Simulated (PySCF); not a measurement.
# Computed spin Hamiltonian

Species: C₆H₈NO (doublet state).
Structure used (GFN2-xTB), in Å, numbered top down from 1:
```xyz
16
C6H8NO angstrom
C      2.9112   -0.6019   -0.6408
C      2.0167   -0.9191    0.1193
C      1.0594   -1.3157    1.0093
C     -0.1735   -0.6324    1.3649
O     -0.6602   -0.8196    2.4770
N     -0.7539    0.2227    0.4728
C     -0.3354    0.4195   -0.8892
C     -1.8730    1.0202    0.9111
H      3.6702   -0.3158   -1.3058
H      1.3123   -2.1300    1.6748
H      0.3943    1.2316   -0.9737
H     -1.2101    0.6768   -1.4889
H      0.1061   -0.4889   -1.2937
H     -2.7569    0.8073    0.3052
H     -1.6349    2.0839    0.8314
H     -2.0800    0.7703    1.9500
```

The hyperfine couplings belong to this conformer and change with its torsions.

Identity: `C#C[CH]C(=O)N(C)C` [radical].

Computed with UKS B3LYP, pcH-1 on C H N O, non-relativistic, mean-field spin-orbit, GIAO (PySCF 2.14.0). The structure is a single GFN2-xTB conformer in the gas phase; no vibrational or solvent corrections. A GFN2-xTB geometry isn't a minimum of the functional, and hyperfine couplings can be far from their values at a DFT geometry. The frame is twisted about the C3–C4 bond at this geometry (dihedral H10–C3–C4–O5 = 15°); couplings at other torsion angles weren't computed. No stability test was run, so a lower SCF solution isn't excluded.

```
g1, g2, g3      : 2.00226, 2.00329, 2.00407
g_iso           : 2.00321
Form of g       : rhombic: the two nearest values differ by 43 % of g3 − g1
⟨S²⟩            : 0.7683 (exact 0.7500)
Basis functions : 280
```

Hyperfine couplings atom by atom, in 10⁻⁴ cm⁻¹; T1 to T3 are the principal values of the dipolar part; ρ(0) is the spin density at the nucleus (1 × 10⁻⁴ cm⁻¹ = 2.998 MHz):

```csv
atom,isotope,a_iso,T1,T2,T3,Mulliken spin population,ρ(0) (bohr⁻³)
C1,13C,13.9,-14.0,-10.5,24.6,0.52,0.0371
C2,13C,-20.0,-6.4,-0.6,7.0,-0.24,-0.0533
C3,13C,20.0,-18.8,-18.5,37.3,0.70,0.0533
C4,13C,-10.2,-2.1,0.6,1.5,-0.07,-0.0271
O5,17O,-2.8,-12.0,5.6,6.4,0.11,0.0138
N6,14N,0.2,-0.6,-0.5,1.2,0.03,0.0015
C7,13C,-0.5,-0.2,0.0,0.3,0.00,-0.0013
C8,13C,-0.5,-0.1,0.0,0.2,0.00,-0.0014
H9,1H,-13.2,-6.2,-0.6,6.8,-0.02,-0.0088
H10,1H,-15.9,-8.3,-0.7,8.9,-0.03,-0.0107
H11,1H,0.7,-0.6,-0.1,0.7,0.00,0.0004
H12,1H,0.9,-0.4,-0.2,0.6,0.00,0.0006
H13,1H,-0.1,-1.1,-0.2,1.3,0.00,0.0000
H14,1H,1.9,-0.3,-0.2,0.5,0.00,0.0012
H15,1H,3.2,-0.3,-0.2,0.5,0.00,0.0021
H16,1H,0.1,-0.5,-0.3,0.8,0.00,0.0001
```

The Mulliken spin populations are largest on C3 (+0.70), C1 (+0.52), C2 (-0.24) and O5 (+0.11). The positive populations add up to 1.37 and the negative ones to -0.37, together 2S = 1. The angles at C3 add up to 358.9°, so it is planar; its axial dipolar tensor and the negative coupling of its proton fit spin in a p orbital normal to that plane.

Under fast tumbling the dipolar parts average out, and these isotropic splittings remain: 1 × 1H (H10, I = 1/2, 2 lines) with 1.70 mT, 1 × 1H (H9, I = 1/2, 2 lines) with 1.41 mT, 3 × 1H (H14/H15/H16, I = 1/2, 4 lines) with 0.18 mT and 3 × 1H (H11/H12/H13, I = 1/2, 4 lines) with 0.05 mT.

Nuclei that the bonding pattern makes equivalent are averaged, as if the motion that swaps them (rotation, inversion, ring flip) were fast. C7 and C8, with what hangs on them, aren't averaged: N6 is flat or nearly so (angle sum 360°), and its turn about the short N6–C4 bond (1.37 Å) is taken as slow. The three 1H nuclei of mean +5.1 MHz run from 0.4 to 9.5 MHz in the frozen geometry.

The 17O coupling of O5 (-8.4 MHz) shows only in satellite lines or after enrichment, since that isotope makes up about 0.038 % of natural oxygen.

The 13C coupling of C2 (-60.0 MHz) shows only in satellite lines or after enrichment, since that isotope makes up about 1.07 % of natural carbon.

Hardware: one thread, Intel Xeon at 2.50 GHz (x86_64), shared host with 64 logical CPUs at a one-minute load of 59. Cost: 3.2 min wall, 2.9 min CPU (with the writing of density and orbital grids), 1.0 GiB resident at most.
